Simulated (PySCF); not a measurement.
**Shifts of the heteroatoms**

Structure with atom numbers: `[CH2:1]=[CH:2][c:3]1[n:4][cH:5][c:6]([CH3:7])[cH:8][p:9]1`. Hydrogens are named by the atom that carries them. Ha(C1) is cis to C3; Hb(C1) is trans to C3.

[PySCF 2.14.0 with density-fitted response routines: shieldings: GIAO PBE0/pcSseg-1; structure optimised with GFN2-xTB; single conformer; non-relativistic Hamiltonian; equivalent nuclei averaged; in vacuum]

Question: What are the 31P shifts?

Answer: 
| atoms | environment | σ (ppm) | δ (ppm) |
| --- | --- | --- | --- |
| P9 | phosphorus bonded to 2 C, in a 6-membered ring | 111.9 | 177.4 |

Shieldings were converted by a linear fit to measured shifts: 31P: δ = 270.09 − 0.828σ (rms 18.1 ppm, 64 shifts vs H3PO4, solution or neat liquid). A few per cent of atoms miss by over 2 rms, more outside the fitted compound classes.

On a 500 MHz spectrometer 31P resonates near 202.4 MHz, so 1 ppm is 202.4 Hz.

Question: Where does 15N resonate?

Answer: 
```
atoms                  environment  σ (ppm)  δ (ppm)
   N4  pyridine-type ring nitrogen   -107.7    -48.9
```

Shieldings were converted by a linear fit to measured shifts: 15N: δ = -148.07 − 0.921σ (rms 6.3 ppm, 71 shifts vs CH3NO2, solution or neat liquid). A few per cent of atoms miss by over 2 rms, more outside the fitted compound classes.

On a 400 MHz spectrometer 15N resonates near 40.5 MHz, so 1 ppm is 40.5 Hz.

Timing: the PBE0/pcSseg-1 NMR shielding run behind this (17 atoms in its input) took 39 s of wall time on one thread of Arm Neoverse V1, with a peak memory of 0.88 GiB. The host was shared with other jobs.
